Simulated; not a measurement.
Values are calculated unless marked as measured or tabulated.
The dubnium ion Db+, 104 electrons, occupied as [Rn] 5f14 6d2 7s2. Level of theory: Dirac Kohn-Sham, PBEsol, spin-unpolarised, spherical densities, finite nucleus; open shells fill j = l - 1/2 first; Fermi nuclear charge, rms radius 5.96 fm (estimated from 0.836 A^(1/3) + 0.57 fm) (a radial shooting solver on a logarithmic mesh with Libxc functionals).

Normalised radial functions P(r) = r R(r) (large component), r in bohr:

```
   r/bohr * 6p1/2, o 5f5/2, + 7s1/2 (the largest magnitude, 1.16, reaches the edge; | marks zero, & curves that meet)
 0.001949                             o&
 0.002684                             o&
 0.003667                             o+*
  0.00501                             o+*
 0.006845                             o+ *
 0.009351                             o+  *
  0.01288                             &    *
  0.01759                            +o    *
  0.02403                           + o    *
  0.03283                           + o  *
  0.04486                            &|o
  0.06177                       *     |+ o
  0.08439                      *      |  +  o
   0.1153                           * |+        o
   0.1575                           + |      *      o
   0.2169                          +  |        *    o
   0.2963                           * |+   o
   0.4048                *  o         |    +
   0.5531      o               *      |+
   0.7556  o                    +     |            *
    1.041        o             +      |                        *
    1.422                 o           |  +                 *
    1.942                        o    |         *  +
    2.653                           o |  *            +
    3.625                             &           +
    4.991                             &    +
    6.819                             &+
    9.316                             &
```

6p1/2: eigenvalue -63.065 eV, 4 radial nodes at r = 0.0410, 0.124, 0.284, 0.622 bohr, <r> = 1.22 bohr, 90 % of the charge inside 1.75 bohr. 5f5/2: eigenvalue -33.175 eV, 1 radial node at r = 0.335 bohr, <r> = 0.888 bohr, 90 % of the charge inside 1.38 bohr. 7s1/2: eigenvalue -13.237 eV, 6 radial nodes at r = 0.0118, 0.0507, 0.131, 0.284, 0.586, 1.32 bohr, <r> = 2.91 bohr, 90 % of the charge inside 4.20 bohr.

Run time: the run behind this took 0.2 s on one thread (processor not recorded).
